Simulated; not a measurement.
Sg13+, 93 electrons, occupied as [Xe] 4f14 5d10 5f7 6s1 6p6 6f1 (not the ground configuration). Method: scalar-relativistic Kohn-Sham, PBEsol, spin-polarised, spherical densities, finite nucleus; open shells are filled with parallel spins first (spin-orbit coupling, left out, can overturn this in heavy ions); Fermi nuclear charge, rms radius 5.97 fm (estimated from 0.836 A^(1/3) + 0.57 fm); computed with a radial shooting solver on a logarithmic mesh with Libxc functionals.

Normalised radial functions P(r) = r R(r), r in bohr:

```
   r/bohr * 5d up (the largest magnitude, 1.45, reaches the edge; | marks zero)
0.0008561                             *
 0.001329                             *
 0.002064                             *
  0.00323                             *
 0.005016                             *
 0.007788                             *
  0.01219                             |*
  0.01893                             | *
  0.02939                             |   *
    0.046                             |        *
  0.07142                             |           *
   0.1109                             |    *
   0.1736                 *           |
   0.2695                *            |
   0.4185                             |             *
    0.655                             |                          *
    1.017                             |          *
    1.579                             |*
    2.472                             *
    3.838                             *
```

5d up: eigenvalue -454.43 eV, 2 radial nodes at r = 0.129, 0.340 bohr, <r> = 0.640 bohr, 90 % of the charge inside 0.918 bohr.

Run time: the run behind this took 0.42 s on one thread (processor not recorded).
